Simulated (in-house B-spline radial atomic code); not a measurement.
Orbital energies and mean radii along the 56-electron series, configuration 1s2 2s2 2p6 3s2 3p6 3d10 4s2 4p6 4d10 4f5/2(6) 4f7/2(4). The effective charge is n√(-2ε), a non-relativistic measure. Computed with a radial B-spline atomic code at the basis-set limit: Dirac-Hartree-Fock, jj configuration that fills j = l - 1/2 first, finite nuclei.

```
  ion   Z  energy of 3d5/2 (Eh)  mean radius of 3d5/2 (bohr)  energy of 4d5/2 (Eh)  mean radius of 4d5/2 (bohr)  effective charge of 3d5/2
Yb14+  70               -68.363                      0.19752               -17.917                      0.54801                     35.079
Lu15+  71               -72.124                      0.19392               -19.573                      0.53382                     36.031
Hf16+  72               -76.004                      0.19045               -21.298                      0.52029                     36.988
Ta17+  73               -80.002                      0.18709               -23.092                       0.5074                     37.948
 W18+  74               -84.117                      0.18385               -24.954                       0.4951                     38.912
Re19+  75               -88.348                      0.18072               -26.884                      0.48337                     39.878
Os20+  76               -92.695                      0.17769                -28.88                      0.47217                     40.847
Ir21+  77               -97.156                      0.17475               -30.944                      0.46146                     41.819
Pt22+  78               -101.73                      0.17191               -33.073                      0.45123                     42.792
Au23+  79               -106.42                      0.16915               -35.268                      0.44142                     43.767
Hg24+  80               -111.22                      0.16648               -37.529                      0.43203                     44.744
Tl25+  81               -116.14                      0.16389               -39.856                      0.42303                     45.722
Pb26+  82               -121.17                      0.16138               -42.247                      0.41439                     46.702
Bi27+  83               -126.31                      0.15894               -44.703                       0.4061                     47.682
Po28+  84               -131.57                      0.15657               -47.225                      0.39813                     48.664
At29+  85               -136.93                      0.15426               -49.811                      0.39046                     49.647
Rn30+  86               -142.41                      0.15203               -52.461                      0.38308                      50.63
Fr31+  87                  -148                      0.14985               -55.177                      0.37597                     51.614
Ra32+  88                -153.7                      0.14773               -57.956                      0.36912                     52.599
Ac33+  89               -159.51                      0.14567                 -60.8                      0.36252                     53.584
```

(1) How does the screening of 3d5/2 change?

Answers

(1) Z less the effective charge goes from 34.92 at Z = 70 to 35.42 at Z = 89; as the effective charge is taken from the energy by the non-relativistic formula, relativistic binding enters this too.

Run times: 20 timed runs behind this took 0.61 to 1.1 s of wall time each (median 0.91 s), on one thread (processor not recorded).
